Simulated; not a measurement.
Reactions of C$_{6}$H$_{8}$, SMILES `C=CCC#CC`.

Program: an electronic-structure code. Geometries: PBE0-D4/def2-TZVP. ΔE: electronic, gas phase. CCSD(T)/CBS adds triple-zeta CCSD(T) − MP2 to the extrapolated MP2 energy (def2 sets, frozen cores). This one scheme is used for every species. Functionals use def2-TZVPP. def2 core potentials past Kr. For I outer-core shells are correlated without core-valence functions, which leaves a few kJ/mol of doubt a bond. One conformer a species, not always the lowest.

```csv
reaction,PBE0-D4 (kJ/mol),CCSD(T)/CBS(def2) (kJ/mol)
`C=CCC#CC` + `[SiH3]I` → `C=C[SiH2]I` + `CC#CC`,-42,-42
`C=CCC#CC` + `C=N` → `C=NC#CC` + propene,7,23
`C=CCC#CC` + H₂ → `C#CC` + propene,-44,-47
`C=CCC#CC` + `C[SiH2]O` → `C=CO[SiH2]C` + `CC#CC`,17,27
`C=CCC#CC` + H₂O → `C=CCO` + `C#CC`,64,63
`C=CCC#CC` + `FBF` → `C=CCB(F)F` + `C#CC`,-30,-32
```

Largest T1 diagnostic: 0.013, for `C=NC#CC`.

Wall times of runs on species here: PBE0-D4/def2-TZVP vibrational analysis (13 runs), 0.15 s to 6.1 min each. They ran on 2 to 4 threads of various AMD EPYC, Arm Neoverse and Intel Xeon processors (where recorded). Some shared hosts; development build.
